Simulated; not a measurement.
Results of a calculation; reference values are marked as such.
At70+, configuration [Ne] 3s2 3p3.

Code: a radial shooting solver on a logarithmic mesh with Libxc functionals. Model: scalar-relativistic Kohn-Sham, exchange-only LDA, spin-polarised, spherical densities, point nucleus; open shells are filled with parallel spins first (spin-orbit coupling, left out, can overturn this in heavy ions).

Energy parts (hartree):
| part | energy |
|---|---|
| total | -16784.3062 |
| kinetic | 19908.4624 |
| electron-nucleus | -37934.1016 |
| Hartree | 1419.9992 |
| exchange | -178.6662 |

Orbitals (lengths in bohr, moments of r in powers of bohr; <r^-3> diverges for s and p1/2):
orbital  occ.  eigenvalue (hartree)  <r^-3>
1s up       1             -3750.122       -
1s down     1             -3749.569       -
2s up       1             -856.7217       -
2s down     1             -856.2459       -
2p up       3             -762.5106   34970
2p down     3             -761.9282   34960
3s up       1             -344.3118       -
3s down     1             -342.7558       -
3p up       3             -316.9398    9888
3p down     0             -315.3895    9880

The highest occupied level is 3p up at -8624.4 eV. For comparison, the ionisation energy in NIST's Atomic Spectra Database is 8480 eV (theoretical). In exact Kohn-Sham theory the highest level is minus the ionisation energy, but local and semilocal functionals leave it too shallow, through self-interaction and a potential that decays too fast; potentials with the right tail come closer. The density falls to 0.001 e/bohr^3 at r = 0.48 bohr. Spin moment in Bohr magnetons: 3. Summed over all electrons, <r^2> = 0.1717 bohr^2, which gives a Langevin (diamagnetic) susceptibility term of -0.136 x 10^-6 cm^3/mol.

The calculation behind this needed 0.12 s of wall time on one thread (processor not recorded).
